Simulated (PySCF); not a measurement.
Methyl divinyl acetylene, C7H8.
SMILES: `C=CC#CC(=C)C`

The calculation used PBE0-D3(BJ)/def2-SVP geometry optimisation, gas phase in PySCF.

Masses are those of the commonest isotopes; rigid-rotor values at the optimised geometry. 

Give the principal moments of inertia and the rotational constants in GHz.

Ia = 64.57, Ib = 448.94, Ic = 509.79 u·Å²; 505379 MHz·u·Å²/I gives 7826, 1126 and 991.4 MHz, that is A = 7.8263, B = 1.1257, C = 0.9914 GHz.

Classify the top.

A near-prolate asymmetric top; Ray's κ = -0.961.

What does the inertial defect say?

Not planar: Δ = Ic − Ia − Ib = -3.73 u·Å². For a rigid frame Δ = −2 Σ m c², so Σ m c² = 1.87 u·Å² lies off the ab plane: 1.69 from hydrogen and 0.18 from heavier atoms. The atom farthest from that plane is 0.95 Å away.

Give the other two planar moments, Paa and Pbb, and the rms extents of the mass along the axes.

Paa = Σ m a² = (Ib + Ic − Ia)/2 = 447.08 and Pbb = Σ m b² = (Ia + Ic − Ib)/2 = 62.71 u·Å². With the mass M = 92.06 u, the rms extents √(P/M) along a, b and c are 2.20, 0.83, 0.14 Å.

Give the coordinates in the principal-axis frame, origin at the centre of mass.

The sense of each axis is arbitrary; atoms in the order of the calculation.
```tsv
atom	mass (u)	a (Å)	b (Å)	c (Å)
C1	12.000	3.331	0.451	0.076
C2	12.000	2.386	-0.493	-0.061
C3	12.000	0.988	-0.248	-0.037
C4	12.000	-0.216	-0.050	-0.021
C5	12.000	-1.632	0.132	0.001
C6	12.000	-2.169	1.365	-0.027
C7	12.000	-2.465	-1.120	0.053
H8	1.008	4.392	0.189	0.048
H9	1.008	3.070	1.502	0.220
H10	1.008	2.689	-1.537	-0.203
H11	1.008	-3.253	1.504	-0.011
H12	1.008	-1.540	2.257	-0.065
H13	1.008	-3.538	-0.881	0.060
H14	1.008	-2.253	-1.764	-0.815
H15	1.008	-2.228	-1.707	0.954
```

List the rotational levels J(Ka,Kc) to J = 2 (MHz).

Above 0(0,0):
J = 1: 1(0,1) 2117, 1(1,1) 8818, 1(1,0) 8952
J = 2: 2(0,2) 6349, 2(1,2) 12917, 2(1,1) 13320, 2(2,1) 33422, 2(2,0) 33424
Those of J = 1 are B + C, A + C and A + B.

Which types of transition are allowed, and where do some lines up to J = 3 fall?

The dipole components are |μa| = 0.11 D, |μb| = 0.26 D, |μc| = 0.02 D. The squared components, which scale the intensities, stand as 0.20 : 1.00 : 0.01 (a : b : c). Some lines, for components of 0.1 D or more:

| type | branch | J(Ka,Kc) | MHz | lower level (cm⁻¹) |
| --- | --- | --- | --- | --- |
| a | Q | 2(1,1) ← 2(1,2) | 403 | 0.431 |
| a | Q | 3(1,2) ← 3(1,3) | 806 | 0.636 |
| a | R | 2(1,2) ← 1(1,1) | 4100 | 0.294 |
| a | R | 2(0,2) ← 1(0,1) | 4232 | 0.071 |
| a | R | 2(1,1) ← 1(1,0) | 4368 | 0.299 |
| a | R | 3(2,2) ← 2(2,1) | 6351 | 1.115 |
| a | R | 3(2,1) ← 2(2,0) | 6359 | 1.115 |
| a | R | 3(1,2) ← 2(1,1) | 6551 | 0.444 |
| b | Q | 1(1,0) ← 1(0,1) | 6835 | 0.071 |
| b | Q | 2(1,1) ← 2(0,2) | 6971 | 0.212 |
| b | Q | 3(1,2) ← 3(0,3) | 7180 | 0.423 |
| b | R | 1(1,1) ← 0(0,0) | 8818 | 0.000 |
| b | R | 3(1,3) ← 2(0,2) | 12717 | 0.212 |
| b | Q | 3(2,1) ← 3(1,2) | 19911 | 0.663 |
| b | Q | 2(2,0) ← 2(1,1) | 20104 | 0.444 |
| b | Q | 2(2,1) ← 2(1,2) | 20505 | 0.431 |
| b | Q | 3(2,2) ← 3(1,3) | 20708 | 0.636 |
| b | R | 3(2,1) ← 2(1,2) | 26866 | 0.431 |
| b | Q | 3(3,0) ← 3(2,1) | 33830 | 1.327 |
| b | Q | 3(3,1) ← 3(2,2) | 33840 | 1.327 |
| b | R | 3(3,1) ← 2(2,0) | 40189 | 1.115 |
| b | R | 3(3,0) ← 2(2,1) | 40191 | 1.115 |

Whether it is a minimum is left open (no frequencies). Zero-point vibration and centrifugal distortion are left out. A rigid rotor knows nothing of internal rotation, which can split or shift real lines.

The PBE0-D3(BJ)/def2-SVP geometry optimisation behind this (15 atoms in its input) took 97 s of wall time on one thread (processor not recorded).
